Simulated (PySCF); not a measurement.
Mean harmonic wavenumber (cm⁻¹) of eight silicon and germanium compounds: PBE-D3(BJ) beside PBE0-D3(BJ), computed with PySCF for isolated molecules in the bases named; differences from unrounded values. The eight are the first of their class met in an unordered collection, after screening for sound electronic states; none was chosen by its value. Each level has its own optimised geometry.

| molecule | basis | PBE0-D3(BJ) |
|---|---|---|
| C2H6F2Si, SMILES C[C@@H](F)[SiH2]F | def2-SVP | 1268 |
| Si(F)2(Me)(SeH) (CH₄F₂SeSi), SMILES C[Si](F)(F)[SeH] | def2-SVP | 1077 |
| C2H8O2Si, SMILES C[C@H](O)[SiH2]O | def2-SVP | 1358 |
| Si(F)2(NH2)2 (F2H4N2Si), SMILES N[Si](N)(F)F | def2-SVP | 1237 |
| C3H7NSi, SMILES C#CCN[SiH3] | def2-SVP | 1305 |
| C₄H₈Si, SMILES C1=CC[SiH2]C1 | def2-SVP | 1392 |
| C2H14Si4, SMILES [SiH2]([SiH2]C[SiH3])C[SiH3] | def2-SVP | 1126 |
| CH₃Cl₂NSi₂, SMILES Cl[Si]1(Cl)N=C[SiH2]1 | def2-SVP | 874 |

Q: Estimate the PBE-D3(BJ) values and say how PBE-D3(BJ) differs from PBE0-D3(BJ) over the set. (An estimate is asked for; the answer gives what the named calculation found.)

A: 
```csv
molecule,PBE-D3(BJ),difference
"C2H6F2Si, SMILES C[C@@H](F)[SiH2]F",1224,-44
"Si(F)2(Me)(SeH) (CH₄F₂SeSi), SMILES C[Si](F)(F)[SeH]",1043,-35
"C2H8O2Si, SMILES C[C@H](O)[SiH2]O",1312,-46
"Si(F)2(NH2)2 (F2H4N2Si), SMILES N[Si](N)(F)F",1197,-40
"C3H7NSi, SMILES C#CCN[SiH3]",1259,-46
"C₄H₈Si, SMILES C1=CC[SiH2]C1",1346,-47
"C2H14Si4, SMILES [SiH2]([SiH2]C[SiH3])C[SiH3]",1091,-35
"CH₃Cl₂NSi₂, SMILES Cl[Si]1(Cl)N=C[SiH2]1",836,-38
```
PBE-D3(BJ) lies below PBE0-D3(BJ) in 8 and above it in 0 of the eight; the mean signed difference is -41 and the largest -47 cm⁻¹.
